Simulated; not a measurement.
The numbers below are computed, except where a source is named.
Cr3+, configuration [Ar] 3d3 (the NIST ground configuration). Level of theory: Dirac Kohn-Sham, PBE, spin-unpolarised, spherical densities, point nucleus; open shells fill j = l - 1/2 first (a radial shooting solver on a logarithmic mesh with Libxc functionals).

Radial electron density D(r) = 4 pi r^2 rho(r):

| r (bohr) | D(r) (e/bohr) |
|---|---|
| 0.003528 | 1.341 |
| 0.004593 | 2.142 |
| 0.005934 | 3.325 |
| 0.007726 | 5.131 |
| 0.01006 | 7.716 |
| 0.013 | 11.10 |
| 0.01692 | 15.47 |
| 0.02186 | 20.26 |
| 0.02846 | 24.95 |
| 0.03706 | 28.15 |
| 0.04788 | 28.66 |
| 0.06234 | 26.35 |
| 0.08053 | 23.14 |
| 0.1049 | 22.16 |
| 0.1365 | 25.54 |
| 0.1764 | 30.37 |
| 0.2297 | 30.62 |
| 0.2967 | 23.42 |
| 0.3863 | 13.80 |
| 0.503 | 10.16 |
| 0.6498 | 12.18 |
| 0.8461 | 12.74 |
| 1.093 | 8.940 |
| 1.423 | 4.049 |
| 1.853 | 1.232 |
| 2.394 | 0.2799 |
| 3.117 | 0.04205 |
| 4.026 | 0.003828 |
| 5.243 | 0.0001346 |

D(r) has 3 maxima, at r = 0.0442, 0.204, 0.769 bohr, and minima at 0.0984, 0.499 bohr, inside which lie 2.14, 10.54 electrons.

Run time: the calculation behind this took 0.11 s (wall time) on one thread (processor not recorded).
